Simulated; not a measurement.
Cf43+, configuration [Kr] 4d10 4f9. All-electron calculation, non-relativistic Kohn-Sham, TPSS, spin-polarised, spherical densities, point nucleus; open shells are filled with parallel spins first (spin-orbit coupling, left out, can overturn this in heavy ions); meta-GGA in the generalised Kohn-Sham scheme; relativity is left out, which matters for an element this heavy. Program: a radial shooting solver on a logarithmic mesh with Libxc functionals.

Unscreened Slater integrals over Kohn-Sham orbitals (hartree). They are taken over the spin-up orbitals.

| integral | value |
|---|---|
| F0(4f,4f) | 3.1689 |
| F2(4f,4f) | 1.6925 |
| F4(4f,4f) | 1.1081 |
| F6(4f,4f) | 0.81190 |
| F0(4f,4d) | 2.9903 |
| F2(4f,4d) | 1.4879 |
| F4(4f,4d) | 0.96379 |
| G1(4f,4d) | 1.5031 |
| G3(4f,4d) | 1.0426 |
| G5(4f,4d) | 0.76768 |
| F0(4f,4p) | 2.9311 |
| F2(4f,4p) | 1.4555 |
| G2(4f,4p) | 1.0922 |
| G4(4f,4p) | 0.81351 |
| F0(4d,4d) | 2.8882 |
| F2(4d,4d) | 1.4802 |
| F4(4d,4d) | 1.0072 |
| F0(4d,4p) | 2.8357 |
| F2(4d,4p) | 1.4577 |
| G1(4d,4p) | 1.7729 |
| G3(4d,4p) | 1.1454 |
| F0(4p,4p) | 2.7955 |
| F2(4p,4p) | 1.4660 |

Derived for the open shells (J is the average intra-shell exchange parameter used in DFT+U). 4f: F4/F2 = 0.655, F6/F2 = 0.480, J = (286 F2 + 195 F4 + 250 F6)/6435 = 0.1403 hartree.

The calculation behind this needed 0.14 s of wall time on one thread (processor not recorded).
